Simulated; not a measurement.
Reactions of Cl$_{2}$FH$_{3}$OSi$_{2}$ (`F[Si](Cl)(Cl)O[SiH3]`).

Gas-phase electronic energies from the program, PBE0-D4/def2-TZVP geometries. CCSD(T)/CBS adds triple-zeta CCSD(T) − MP2 to the extrapolated MP2 energy (def2 sets, frozen cores). This one scheme is used for every species. DFT in def2-TZVPP. Each species was taken in one conformer, which may not be the lowest. Close contacts that the SMILES don't draw, and that count in the energies: H···Al 2.00 Å in `C[SiH]([AlH2])N[SiH3]`.

| reaction | ωB97X-V (kJ/mol) |
| --- | --- |
| `F[Si](Cl)(Cl)O[SiH3]` + `C[SiH](N)[AlH2]` → `C[SiH]([AlH2])N[SiH3]` + `O[Si](F)(Cl)Cl` | 32 |
| `F[Si](Cl)(Cl)O[SiH3]` + H–F → `F[Si](F)(Cl)Cl` + `O[SiH3]` | -14 |
| `F[Si](Cl)(Cl)O[SiH3]` + H₂ → `F[SiH](Cl)O[SiH3]` + HCl | 75 |
| `F[Si](Cl)(Cl)O[SiH3]` + `O[SiH](O)CCl` → `[SiH3]O[Si](Cl)(Cl)Cl` + `O[SiH](O)CF` | 89 |
| `F[Si](Cl)(Cl)O[SiH3]` + `O[SiH3]` → `F[Si](Cl)(O[SiH3])O[SiH3]` + HCl | -36 |
| `F[Si](Cl)(Cl)O[SiH3]` → Cl₂ + `F[Si]O[SiH3]` | 525 |
| `F[Si](Cl)(Cl)O[SiH3]` + H–F → `F[Si](F)(Cl)O[SiH3]` + HCl | -52 |
| `F[Si](Cl)(Cl)O[SiH3]` + `N=C=O` → `O=C=N[Si](F)(Cl)Cl` + `O[SiH3]` | 36 |
| `F[Si](Cl)(Cl)O[SiH3]` + HCl → `[SiH3]O[Si](Cl)(Cl)Cl` + H–F | 54 |
| `F[Si](Cl)(Cl)O[SiH3]` + H₂O → `O[Si](F)(Cl)O[SiH3]` + HCl | -15 |

(1) Give the CCSD(T)/CBS values in the same order. (An estimate is asked.)

Largest T1 diagnostic: 0.018, for `N=C=O`.

Answers

(1) Computed: 32, -8, 76, 99, -39, 521, -50, 36, 50, -13 kJ/mol.

Wall times of runs on species here (2 to 15 atoms): PBE0-D4/def2-TZVPP single point (21 runs), 0.05 to 11 s each on 2 to 4 threads, plus one NVIDIA H100 GPU for 4 of the runs; PBE0-D4/def2-TZVP relaxation (21 runs), 0.15 s to 4.3 min each on 2 to 4 threads, plus one NVIDIA H100 GPU for 5 of the runs. They ran on various AMD EPYC, Arm Neoverse and Intel Xeon processors (where recorded). Some hosts and some GPUs were shared with other jobs. The program was a development build.
